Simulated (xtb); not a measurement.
Species: H₃Ga, SMILES `[GaH3]` (charge 0, multiplicity 1).

**Question.** Give a relaxed geometry from GFN2-xTB in xtb 6.7.1.

**Answer.** The relaxation ends at a trigonal planar minimum, with no imaginary frequencies.
Cartesian coordinates (Å) in one orientation:
```xyz
4

Ga     0.000     0.000     0.001
H      1.566    -0.045     0.010
H     -0.744     1.378    -0.002
H     -0.823    -1.333    -0.009
```
